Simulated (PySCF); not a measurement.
# Removal energies of Fm⁸²⁺ from EOM-IP-GCCSD

Reference: closed-shell Fm⁸²⁺, [Ar]; one electron is removed. Calculated with PySCF 2.14, two-component X2C-1e with screened spin-orbit coupling, an even-tempered Gaussian basis (17 s from 12 bohr⁻², ratio 2.6; 15 p from 16 bohr⁻², ratio 2.6; 5 d from 16 bohr⁻², ratio 2.8; 3 f from 240 bohr⁻², ratio 2.8); frozen [Ne]; the 60 highest virtual spinors dropped; of the others 54 kept and the rest restored at second order. No Breit or QED terms. Binding energies in eV.

| level | Koopmans | second order | EOM-CCSD |
| --- | --- | --- | --- |
| 3s1/2 | 13802.5 | 13787.7 | 13766.2 |
| 3p1/2 | 13447.7 | 13446.4 | 13446.2 |
| 3p3/2 | 11858.4 | 11860.1 | 11860.4 |

One-hole weights below 0.9, a sign of mixing with satellites: 3s1/2 (0.70).

For comparison, the ionisation energy of Fm⁸²⁺ is 11850 ± 170 eV (theoretical estimate listed by NIST; NIST Atomic Spectra Database, ionization energies).
